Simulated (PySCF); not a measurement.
Choosing a molecule for a target property.

Each SMILES stands for a single optimised conformer of the isolated species (atoms past krypton carry core potentials, spin–orbit coupling is left out). Electronic properties by PySCF.

Dipoles, sizes and rotational constants follow the conformer. The torsions of the flexible species, by atom-mapped SMILES:
- `[CH3:1][Se:2][c:3]1[cH:4][cH:5][c:6]([CH3:7])[cH:8][cH:9]1`: C1–Se2–C3–C4 -176°
- `[NH2:1][GeH2:2][AsH2:3]`: H–N1–Ge2–As3 61°, H–N1–Ge2–As3 -174°, H–As3–Ge2–N1 175°, H–As3–Ge2–N1 82°

Question: Wanted: static isotropic polarisability between 121 au and 140 au (CAM-B3LYP/def2-SVPD) and lowest singlet excitation below 5.4 eV (TDDFT CAM-B3LYP/def2-SVPD), at PBE0-D3(BJ)/def2-SVP geometries. Which candidate meets both?
A. `C[CH2][In]([NH2])[CH2]C`
B. `N#[C][Cd][C]#N`
C. `[O+]#[C-]->[W](<-[SH2])(<-[C-]#[O+])(<-[C-]#[O+])(<-[C-]#[O+])<-[C-]#[O+]`
D. `C[Se]c1ccc(C)cc1`
E. `[NH2][GeH2][AsH2]`
F. `C1[SiH2]C(=C[Si@@H](C)C=1)C`
G. `[PH3]->[Ni+]1234([Cl])<-[cH]5[cH]->1[cH]->2[cH-]->3[cH]->45`

Answer: D. Computed values:
```csv
species,static isotropic polarisability,lowest singlet excitation
N#[C][Cd][C]#N,52.3 au,6.39 eV
[NH2][GeH2][AsH2],75.5 au,6.04 eV
C[CH2][In]([NH2])[CH2]C,97.3 au,5.07 eV
[PH3]->[Ni+]1234([Cl])<-[cH]5[cH]->1[cH]->2[cH-]->3[cH]->45,120.1 au,1.22 eV
C1[SiH2]C(=C[Si@@H](C)C=1)C,122.8 au,5.73 eV
C[Se]c1ccc(C)cc1,125.2 au,4.62 eV
[O+]#[C-]->[W](<-[SH2])(<-[C-]#[O+])(<-[C-]#[O+])(<-[C-]#[O+])<-[C-]#[O+],152.8 au,3.13 eV
```

Question: Wanted: lowest triplet excitation (Tamm–Dancoff) between 3 eV and 5 eV (TDA CAM-B3LYP/def2-SVPD) and HOMO energy below -7.8 eV (CAM-B3LYP/def2-SVPD), at PBE0-D3(BJ)/def2-SVP geometries. Which candidate meets both?
A. `C[CH2][In]([NH2])[CH2]C`
B. `[PH3]->[Ni+]1234([Cl])<-[cH]5[cH]->1[cH]->2[cH-]->3[cH]->45`
C. `N#[C][Cd][C]#N`
D. `[NH2][GeH2][AsH2]`
E. `[O+]#[C-]->[W](<-[SH2])(<-[C-]#[O+])(<-[C-]#[O+])(<-[C-]#[O+])<-[C-]#[O+]`
F. `C[Se]c1ccc(C)cc1`

Answer: A. Computed values:
```
                                                                  species  lowest triplet excitation (Tamm–Dancoff)  HOMO energy
              [PH3]->[Ni+]1234([Cl])<-[cH]5[cH]->1[cH]->2[cH-]->3[cH]->45                                   0.46 eV     -7.15 eV
[O+]#[C-]->[W](<-[SH2])(<-[C-]#[O+])(<-[C-]#[O+])(<-[C-]#[O+])<-[C-]#[O+]                                   2.71 eV     -7.54 eV
                                                         C[Se]c1ccc(C)cc1                                   3.74 eV     -6.95 eV
                                                  C[CH2][In]([NH2])[CH2]C                                   4.60 eV     -8.01 eV
                                                        [NH2][GeH2][AsH2]                                   5.23 eV     -8.46 eV
                                                           N#[C][Cd][C]#N                                   5.50 eV    -11.45 eV
```

Time and hardware: 7 timed runs behind this (TDDFT CAM-B3LYP/def2-SVPD; inputs of 5 to 20 atoms) took 38 s to 21 min of wall time each (median 2.8 min), on one thread of AMD EPYC or Intel Xeon at 2.5 GHz (where recorded). Some hosts were shared with other jobs.
